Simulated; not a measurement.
The cluster SiC₄, relaxed as a singlet with RKS r2SCAN-D4/def2-SVP, starting from the GFN1-xTB geometry. Force threshold 0.02 eV/Å.

The structure comes from a short search, and lower isomers may exist.

Start:

```xyz
5

Si    1.393   -1.436   -2.143
C     0.568   -0.580   -0.870
C    -0.037    0.042    0.060
C    -0.661    0.682    1.018
C    -1.263    1.292    1.935
```

```csv
step,energy (eV),largest force component (eV/Å),SCF passes
1,-12009.6606,2.478,20
2,-12009.7254,0.558,23
3,-12009.7304,0.035,23
4,-12009.7304,0.002,14
```

Force components are those of the run's own axes.

End:

| atom | x (Å) | y (Å) | z (Å) |
| --- | --- | --- | --- |
| Si1 | 1.3868 | -1.4284 | -2.1325 |
| C2 | 0.5763 | -0.5895 | -0.8836 |
| C3 | -0.0340 | 0.0378 | 0.0545 |
| C4 | -0.6560 | 0.6758 | 1.0094 |
| C5 | -1.2732 | 1.3042 | 1.9523 |

By distances, no bond broke or formed. The bond that changes most is C4–C5, from 1.25 to 1.29 Å (atoms count from 1).

No frequencies were taken in this run, so the end may be a saddle point.

Hardware: 4 threads of Intel Xeon 6975P-C on a shared host. Wall time 1.4 s.
